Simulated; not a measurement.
Reactions of `[SH][GeH2][SH]`.

Isolated molecules relaxed with PBE0-D4/def2-TZVP; ΔE leaves out vibrations. CCSD(T)/CBS adds triple-zeta CCSD(T) − MP2 to the extrapolated MP2 energy (def2 sets, frozen cores). This one scheme is used for every species. Functionals use def2-TZVPP. For Ge outer-core shells are correlated without core-valence functions, which leaves a few kJ/mol of doubt a bond. Scalar relativity is left out up to krypton. Each species was taken in one conformer, which may not be the lowest.

```tsv
reaction	PBE0-D4 (eV)	CCSD(T)/CBS(def2) (eV)
`[SH][GeH2][SH]` + CH₃OH → `C[O][GeH2][SH]` + H₂S	0.20	0.11
`[SH][GeH2][SH]` + H₂ → `[SH][GeH3]` + H₂S	0.32	0.31
`[SH][GeH2][SH]` + H₂O → `[OH][GeH2][SH]` + H₂S	0.22	0.18
`[SH][GeH2][SH]` → `S[S][GeH3]`	0.90	0.92
`[SH][GeH2][SH]` + HCl → `[SH][GeH2][Cl]` + H₂S	-0.27	-0.28
`[SH][GeH2][SH]` + `O[SiH3]` → `[SiH3][O][GeH2][SH]` + H₂S	0.07	-0.02
`[SH][GeH2][SH]` → H₂ + `[SH][Ge][SH]`	0.65	0.57
`[SH][GeH2][SH]` → `[GeH2]` + `SS`	3.22	3.16
`[SH][GeH2][SH]` + H–F → `[F][GeH2][SH]` + H₂S	-0.08	-0.11
`[SH][GeH2][SH]` + `ClCCl` → `[SH][GeH2][CH](Cl)Cl` + H₂S	0.72	0.62
```

Largest T1 diagnostic: 0.014, for `[SH][Ge][SH]`.

Wall-clock times of runs on species here (2 to 10 atoms): PBE0-D4/def2-TZVPP single point (20 runs), 0.05 to 11 s each; PBE0-D4/def2-TZVP vibrational analysis (16 runs), 0.15 s to 3.4 min each. They ran on 2 to 4 threads of various AMD EPYC, Arm Neoverse and Intel Xeon processors (where recorded). Some hosts were shared, and the program was a development build.
